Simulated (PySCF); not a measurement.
C₆H₃Cl₂F.
Structure used (GFN2-xTB), in Å, numbered top down from 1:
```xyz
12
C6H3Cl2F angstrom
C      3.149   -0.386   -1.338
C      1.975   -0.182   -1.177
C      0.603    0.061   -1.017
C     -0.019   -0.027    0.169
C     -1.422    0.216    0.368
Cl    -2.397    0.653   -0.997
C     -2.038    0.126    1.559
F     -3.346    0.358    1.705
Cl    -1.274   -0.288    3.034
H      4.174   -0.565   -1.476
H      0.059    0.329   -1.913
H      0.537   -0.295    1.055
```

Computed, not measured: TDDFT CAM-B3LYP/def2-SVPD, vertical, gas phase, core orbitals frozen in the response in PySCF.

Computed states:

| state | E (eV) | f |
| --- | --- | --- |
| S1 | 4.68 | 0.756 |
| S2 | 5.07 | 0.0000 |
| S3 | 5.44 | 0.0000 |
| S4 | 5.81 | 0.048 |
| S5 | 6.20 | 0.0006 |
| S6 | 6.36 | 0.0008 |
| S7 | 6.72 | 0.0000 |
| S8 | 6.86 | 0.117 |

Broadening: Gaussians 0.3 eV wide at half height, area fixed by f = 4.319×10⁻⁹ ∫ε dν̃. The width is an assumption, not a result. The curve ends short of the highest state used, and states not computed would add to its high-energy end.

Task: Give the broadened spectrum and its maxima.

Result: 
```tsv
E (eV)	ε (L mol⁻¹ cm⁻¹)
4.23	138
4.28	509
4.32	1293
4.37	3614
4.42	8658
4.46	15588
4.51	28302
4.56	44050
4.61	58772
4.65	66251
4.70	66990
4.75	58067
4.79	46355
4.84	30451
4.89	17148
4.94	8278
4.98	4138
5.03	1514
5.08	475
5.12	168
5.17	40
5.22	9
5.27	3
5.31	4
5.36	11
5.41	32
5.45	77
5.50	212
5.55	512
5.60	1065
5.64	1715
5.69	2712
5.74	3678
5.78	4201
5.83	4318
5.88	3806
5.93	2880
5.97	2067
6.02	1200
6.07	618
6.12	304
6.16	186
6.21	128
6.26	113
```

Maxima: 265 nm (4.68 eV), ε about 68000, made up of S1 (100%); 213 nm (5.81 eV), ε about 4400, made up of S4 (100%) (ε in L mol⁻¹ cm⁻¹; maxima over ε = 5, shares over 10%).

Task: On this curve, what absorbance would a 10⁻³ mol/L sample give at 248 nm over a 1 cm path?

Result: 248 nm is 4.999 eV, where ε is about 2900 L mol⁻¹ cm⁻¹, so A = ε c l ≈ 2.9 (Beer–Lambert, with the gas-phase spectrum and the assumed width).

Task: What would ε be at 4.68 eV, the highest of these maxima, with half the width (0.15 eV)?

Result: About 136000 L mol⁻¹ cm⁻¹ against 67900, a factor of about 2.00; a lone state at its own centre would give exactly 2.

The run took 1.7 min wall on Arm Neoverse N1, one thread, no GPU, on a shared host.

One conformer stands for the species.
